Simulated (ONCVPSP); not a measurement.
**Fm: ONCV pseudisation with LDA (Perdew-Zunger), scalar-relativistic reference atom.**

The input file (ONCVPSP 4.0.1):

```
# ATOM AND REFERENCE CONFIGURATION
# atsym  z   nc   nv     iexc    psfile
  Fm 100.00   13    3        3      upf
#
#   n    l    f
    1    0    2.00
    2    0    2.00
    2    1    6.00
    3    0    2.00
    3    1    6.00
    3    2   10.00
    4    0    2.00
    4    1    6.00
    4    2   10.00
    4    3   14.00
    5    0    2.00
    5    1    6.00
    5    2   10.00
    5    3   12.00
    6    0    2.00
    6    1    6.00
#
# PSEUDOPOTENTIAL AND OPTIMIZATION
# lmax
    3
#
#   l,   rc,      ep,       ncon, nbas, qcut
    0    1.50    0.00    4    7    4.10
    1    2.60    0.00    4    7    4.20
    2    2.85    0.06    4    7    3.20
    3    1.50    0.00    3    7   11.60
#
# LOCAL POTENTIAL
# lloc, lpopt,  rc(5),   dvloc0
    3    5    1.50    0.00
#
# VANDERBILT-KLEINMAN-BYLANDER PROJECTORs
# l, nproj, debl
    0    1    2.50
    1    2    3.10
    2    2    1.90
    3    0    1.10
#
# MODEL CORE CHARGE
# icmod, fcfact, rcfact
    0    0.00    0.00
#
# LOG DERIVATIVE ANALYSIS
# epsh1, epsh2, depsh
   -4.00    5.00    0.02
#
# OUTPUT GRID
# rlmax, drl
    6.00    0.01
#
# TEST CONFIGURATIONS
# ncnf
    4
# nvcnf
#   n    l    f
    4
    5    3   12.00
    6    0    2.00
    6    1    6.00
    7    0    2.00
#
    4
    5    3   12.00
    6    0    2.00
    6    1    6.00
    7    0    1.00
#
    3
    5    3   11.00
    6    0    2.00
    6    1    6.00
#
    4
    5    3   11.00
    6    0    2.00
    6    1    6.00
    7    0    2.00
#
```

Command:

```bash
oncvpsp.x < Fm.dat > Fm.out
```

Output (shortened: citation, most of the input echo, consistency checks and plot data are left out):

```
ONCVPSP  (Optimized Norm-Conservinng Vanderbilt PSeudopotential)
scalar-relativistic version 4.0.1

#   n    l    f        energy (Ha)
    1    0    2.00    -5.2516471E+03
    2    0    2.00    -1.0151864E+03
    2    1    6.00    -8.1414219E+02
    3    0    2.00    -2.6327866E+02
    3    1    6.00    -2.0860906E+02
    3    2   10.00    -1.6761149E+02
    4    0    2.00    -7.0542323E+01
    4    1    6.00    -5.2775257E+01
    4    2   10.00    -3.7168486E+01
    4    3   14.00    -2.1371487E+01
    5    0    2.00    -1.6620879E+01
    5    1    6.00    -1.0908938E+01
    5    2   10.00    -5.5602502E+00
    5    3   12.00    -7.3316369E-01
    6    0    2.00    -2.7668208E+00
    6    1    6.00    -1.4688588E+00

Reference configufation results
  iterations    28
  all-electron total energy (Ha)   -3.47161463D+04

Begin loop to  construct optimized pseudo wave functions
and semi-local pseudopoentials for all angular momenta

Calculating optimized projector #   1

 for l=   0

    Fraction of norm inside rc  0.762269
    Optimizing pswf for qcut=   4.11 a_B^-1,  ecut=   8.46 Ha
    Residual kinetic energy error=  6.84D-02 Ha

    Energy error per electron        Cutoff
         Ha          eV             Ha
         0.01000     0.27211       39.93
         0.00100     0.02721       53.06
         0.00010     0.00272       65.57
         0.00001     0.00027      103.34

WARNING wellstate: moderately localized bound state found for n= 7 l=  1
WARNING scattering state with energy  0.05000000
WARNING will be used for the first projector

   Wellstate for l =  1  n =  8
     eigenvalue =   0.0500
     asymptotic potential =   0.5500
     half-point radius =  7.4849

Calculating optimized projector #   1

 for l=   1

    Fraction of norm inside rc  0.951321
    Optimizing pswf for qcut=   4.20 a_B^-1,  ecut=   8.82 Ha
    Residual kinetic energy error=  1.39D-05 Ha

    Energy error per electron        Cutoff
         Ha          eV             Ha
         0.01000     0.27211        5.07
         0.00100     0.02721        6.62
         0.00010     0.00272        7.86
         0.00001     0.00027        9.79

Calculating optimized projector #   2

 for l=   1

    Fraction of norm inside rc  0.087825
    Optimizing pswf for qcut=   4.20 a_B^-1,  ecut=   8.82 Ha
    Residual kinetic energy error=  2.11D-05 Ha

    Energy error per electron        Cutoff
         Ha          eV             Ha
         0.01000     0.27211        4.08
         0.00100     0.02721        5.58
         0.00010     0.00272        7.07
         0.00001     0.00027       16.74

WARNING wellstate: localized bound state found for n= 6 l= 2
WARNING this state with energy -0.48723971
WARNING will be used for the first projector

   Wellstate for l =  2  n =  9
     eigenvalue =   1.4128
     asymptotic potential =   1.9128
     half-point radius =  5.9109

Calculating optimized projector #   1

 for l=   2

    Fraction of norm inside rc  0.654473
    Optimizing pswf for qcut=   3.19 a_B^-1,  ecut=   5.10 Ha
    Residual kinetic energy error=  3.14D-03 Ha

    Energy error per electron        Cutoff
         Ha          eV             Ha
         0.01000     0.27211        4.27
         0.00100     0.02721        8.09
         0.00010     0.00272       18.86
         0.00001     0.00027       22.53

Calculating optimized projector #   2

 for l=   2

    Fraction of norm inside rc  0.131985
    Optimizing pswf for qcut=   3.19 a_B^-1,  ecut=   5.10 Ha
    Residual kinetic energy error=  1.50D-02 Ha

    Energy error per electron        Cutoff
         Ha          eV             Ha
         0.01000     0.27211        5.38
         0.00100     0.02721        7.66
         0.00010     0.00272       18.15
         0.00001     0.00027       24.55

Calculating optimized projector #   1

 for l=   3

    Fraction of norm inside rc  0.818315
    Optimizing pswf for qcut=  11.59 a_B^-1,  ecut=  67.17 Ha
    Residual kinetic energy error=  1.43D-06 Ha

    Energy error per electron        Cutoff
         Ha          eV             Ha
         0.01000     0.27211       45.24
         0.00100     0.02721       52.49
         0.00010     0.00272       58.21
         0.00001     0.00027       62.96

Construct Vanderbilt / Kleinmman-Bylander projectors

B matrix Hermiticity error, ll=   1
   1   2   -1.2386E-04

  Orthonormal projector coefficients  1.2407E+01  9.6294E-01

B matrix Hermiticity error, ll=   2
   1   2    9.5052E-05

  Orthonormal projector coefficients -7.4820E+00  5.3424E+00

Pseudoatom total energy -160.553188

Diagnostic tests using Vanderbilt-Kleinman-Bylander pseudopotentials
  1 or more projectors used as specified by nproj input data

   l    rcore       rmatch      e in        delta e   norm test  slope test

   0   1.5069934   1.5527490  -2.7668208  -0.0000030   0.9999913   1.0000123

   1   2.6129167   2.6922505  -1.4688588  -0.0000025   0.9999917   0.9999894
   1   2.6129167   2.6922505   0.0500000   0.0000084   1.0000983   1.0000983

   2   2.8582175   2.9449992  -0.4872397  -0.0000002   1.0000325   1.0000379
   2   2.8582175   2.9449992   1.4127603   0.0000218   1.0001441   1.0001441

   3   1.5069934   1.5527490  -0.7331637  -0.0000061   0.9999949   0.9999896

 Testing for bound ghosts
   n   l    E NL Schr. Eq   E Basis Diag.   E Cutoff

       0                       -9.460854     55.96  WARNING - GHOST(-)
   1   0       -2.766824       -2.765123     55.96

   2   1       -1.468861       -1.467708     32.90

       2                       -7.429031     31.59  WARNING - GHOST(-)
   3   2       -0.487240       -0.486941     31.59

 Testing for highly-localized positive-energy ghosts
       l    <radius>/rc     E Basis Diag.   E Cutoff

       1        0.194932       -1.109970     32.90  WARNING - GHOST(+)

Test configuration 0

   n   l     f        eae           eps        diff
   1   0  2.0000-5251.64710887
   2   0  2.0000-1015.18644952
   2   1  6.0000 -814.14218625
   3   0  2.0000 -263.27866305
   3   1  6.0000 -208.60906246
   3   2 10.0000 -167.61149163
   4   0  2.0000  -70.54232278
   4   1  6.0000  -52.77525653
   4   2 10.0000  -37.16848641
   4   3 14.0000  -21.37148710
   5   0  2.0000  -16.62087876
   5   1  6.0000  -10.90893802
   5   2 10.0000   -5.56025015
   5   3 12.0000   -0.73316369   -0.73316974   -6.05D-06
   6   0  2.0000   -2.76682076   -2.76682377   -3.01D-06
   6   1  6.0000   -1.46885882   -1.46886135   -2.53D-06

    Total energies and differences
      AE_ref= -3.47161463D+04  AE_tst= -3.47161463D+04  dif=  0.00D+00
      PS_ref= -1.60553188D+02  PS_tst= -1.60553188D+02  dif= -1.14D-13
      PSP excitation error=  1.14D-13

Test configuration 1

psatom: WARNING lschvkbb convergence error n,l,iter=   2   0   2
ea(ii),et,emin,emax -5.839901E-01 -6.128776E-01 -6.128776E-01 -6.128776E-01
run_config: WARNING for fully non-local PS atom, stg. 2
 WARNING no output for configuration 2

Test configuration 2

psatom: WARNING lschvkbb convergence error n,l,iter=   2   0   2
ea(ii),et,emin,emax -5.839901E-01 -6.128776E-01 -6.128776E-01 -6.128776E-01
run_config: WARNING for fully non-local PS atom, stg. 2
 WARNING no output for configuration 3

Test configuration 3

   n   l     f        eae           eps        diff
   1   0  2.0000-5252.23914979
   2   0  2.0000-1015.78745520
   2   1  6.0000 -814.74283161
   3   0  2.0000 -263.88897572
   3   1  6.0000 -209.21941880
   3   2 10.0000 -168.22156279
   4   0  2.0000  -71.15106980
   4   1  6.0000  -53.38359616
   4   2 10.0000  -37.77680370
   4   3 14.0000  -21.98086281
   5   0  2.0000  -17.22630073
   5   1  6.0000  -11.51077712
   5   2 10.0000   -6.15476821
   5   3 11.0000   -1.28990180   -1.28506622    4.84D-03
   6   0  2.0000   -3.30541003   -3.30595480   -5.45D-04
   6   1  6.0000   -1.96249942   -1.96716907   -4.67D-03

    Total energies and differences
      AE_ref= -3.47161463D+04  AE_tst= -3.47151383D+04  dif=  1.01D+00
      PS_ref= -1.60553188D+02  PS_tst= -1.59548819D+02  dif=  1.00D+00
      PSP excitation error=  3.62D-03

Test configuration 4

psatom: WARNING lschvkbb convergence error n,l,iter=   2   0   2
ea(ii),et,emin,emax -9.077873E-01 -9.985660E-01 -9.985660E-01 -9.985660E-01
run_config: WARNING for fully non-local PS atom, stg. 2
 WARNING no output for configuration 5
```

Note: ghosts flagged at negative energy: s at -257.4 eV, d at -202.2 eV, p at -30.2 eV; no localised positive-energy state flagged. A true bound ghost makes a file unfit for plane-wave use.

The run took about 3.1 s on one core of a shared server CPU.
